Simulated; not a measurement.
Reaction (cleavage of the Si–Al bond): `C[O][AlH][SiH2]S` + `CNC` → `CN(C)[SiH2]S` + `C[O][AlH2]`

Program: an electronic-structure code. Geometries: PBE0-D4/def2-TZVP. ΔE: electronic, gas phase. CCSD(T)/CBS adds triple-zeta CCSD(T) − MP2 to the extrapolated MP2 energy (def2 sets, frozen cores). Each species was taken in one conformer, which may not be the lowest.

`C[O][AlH][SiH2]S`:

Z-matrix (Å, degrees):
```
C
O 1 1.399
H 1 1.095 2 110.0
H 1 1.095 2 110.0 3 118.8
H 1 1.097 2 112.4 3 -120.6
Al 2 1.691 1 135.4 3 120.5
Si 6 2.441 2 109.6 1 -179.9
H 6 1.587 2 119.2 1 0.1
S 7 2.152 6 105.5 2 0.5
H 7 1.491 6 113.3 2 120.3
H 7 1.492 6 113.3 2 -119.4
H 9 1.345 7 93.7 6 -0.6
```

`CNC`:

```xyz
10

C     0.135   -0.156   -1.191
N     0.096   -0.687    0.152
C    -0.005    0.345    1.158
H     0.154   -0.974   -1.914
H     1.053    0.425   -1.326
H    -0.713    0.506   -1.437
H    -0.677   -1.332    0.244
H     0.905    0.952    1.149
H    -0.089   -0.107    2.149
H    -0.859    1.029    1.016
```

`CN(C)[SiH2]S`:

```xyz
14

C     1.074    0.442   -1.138
N    -0.017    0.444   -0.191
C     0.304    1.086    1.060
Si   -1.260   -0.724   -0.300
S    -0.748   -2.759    0.181
H     0.762   -0.017   -2.079
H     1.949   -0.111   -0.768
H     1.392    1.468   -1.355
H    -0.563    1.086    1.723
H     0.594    2.130    0.890
H     1.136    0.593    1.585
H    -2.341   -0.276    0.611
H    -1.687   -0.835   -1.716
H    -0.596   -2.529    1.495
```

`C[O][AlH2]`:

Cartesian coordinates in Å:
```
C -0.303 1.223 0.067
O 0.566 0.146 0.263
Al 0.471 -1.509 -0.041
H -0.512 1.715 1.022
H -1.260 0.917 -0.376
H 0.158 1.962 -0.597
H -0.853 -2.089 -0.693
H 1.734 -2.366 0.356
```

```
             level  ΔE (kJ/mol)
SCS-MP2/def2-QZVPP        -64.5
     MP2/CBS(def2)        -64.3
```

(1) What does CCSD(T)/CBS give? (Best estimate.)

Largest T1 diagnostic among the species: 0.013.

Results:

(1) Computed: -53.6 kJ/mol. The listed levels differ from it by -10.9, -10.7 kJ/mol.

The D4 term adds −6.1 kJ/mol with B3LYP and −3.4 kJ/mol with PBE0; it sums over pairs of atoms, weighted by their polarisabilities, and B3LYP, whose exchange is more repulsive, gets the larger term. From PBE to PBE0 (25 % exact exchange), in def2-TZVPP and without D4, ΔE moves by −4.9 kJ/mol.

B3LYP here is the variant with VWN-RPA as its local correlation; programs differ in this.

CCSD(T)/CBS has its own doubt, a few kJ/mol and more with outer-core shells, so smaller differences from it don't rank the levels.

Wall times of runs on species here (8 to 14 atoms): PBE0-D4/def2-TZVPP single point (4 runs), 0.9 to 5.5 s each; MP2/def2-QZVPP single point (4 runs), 4.7 to 34 s each; PBE0-D4/def2-TZVP relaxation (4 runs), 7 s to 2.6 min each; PBE0-D4/def2-TZVP vibrational analysis (3 runs), 27 s to 3.9 min each; CCSD(T)/def2-TZVPP single point (4 runs), 10 s to 14 min each. They ran on 2 to 4 threads of Arm Neoverse V2 or virtual AMD Turin (where recorded). Some hosts were shared with other jobs. The program was a development build.
